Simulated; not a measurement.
`BN(C)C` → `BNC` + `[CH2]` (triplet) at 600 K and 1 bar (formal loss of a carbene).

Calculated with an electronic-structure code (gas phase, PBE0-D4/def2-TZVP geometries, no zero-point term in ΔE). CCSD(T)/CBS adds triple-zeta CCSD(T) − MP2 to the extrapolated MP2 energy (def2 sets, frozen cores). This one scheme is used for every species. Triplets are unrestricted, without spin–orbit coupling.

```csv
species,CCSD(T)/CBS energy (Eh),H − E (kJ/mol),S (J/(mol·K))
`BN(C)C`,-160.43703,327.8,370.0
`BNC`,-121.18426,242.2,328.7
`[CH2]` (triplet),-39.09499,66.5,220.8
```

H − E and S are ideal-gas, rigid-rotor, harmonic terms from PBE0-D4/def2-TZVP, with the whole ground term of open shells counted as degenerate. 1 Eh = 2625.50 kJ/mol, R = 8.31446 J/(mol·K).

Question: By hand: ΔE, ΔH, ΔS and ΔG.

Answer: ΔE = (-121.18426) + (-39.09499) − (-160.43703) = 0.15778 Eh = 414.3 kJ/mol. Δ(H − E) = 242.2 + 66.5 − 327.8 = -19.1, so ΔH = 395.2 kJ/mol. ΔS = 328.7 + 220.8 − 370.0 = 179.5 J/(mol·K). ΔG = 395.2 − 600 × (179.5)/1000 = 287.5 kJ/mol.

Question: By hand: the equilibrium constant, and the temperature at which ΔG would vanish if ΔH and ΔS stayed fixed.

Answer: log₁₀ K = −ΔG/(RT ln 10) = -25.0. ΔG = 0 at ΔH/ΔS = 2202 K.

The number of gas molecules changes by +1, which sets the sign of ΔS. A doubt of 5 kJ/mol in ΔE shifts log₁₀ K by 0.4 here. A triplet takes part, so the spin changes. These are equilibria of isolated gas molecules and say nothing of rates. Largest T1 diagnostic: 0.012 (customary marks: 0.02 for closed shells, 0.045 for open ones).

Wall times of runs on species here (3 to 12 atoms): PBE0-D4/def2-TZVP relaxation (3 runs), 2.4 to 36 s each; PBE0-D4/def2-TZVP vibrational analysis (3 runs), 1.9 s to 5 min each. They ran on 2 to 4 threads of AMD EPYC 7R13 or Arm Neoverse V2 (where recorded). Some hosts were shared, and the program was a development build.
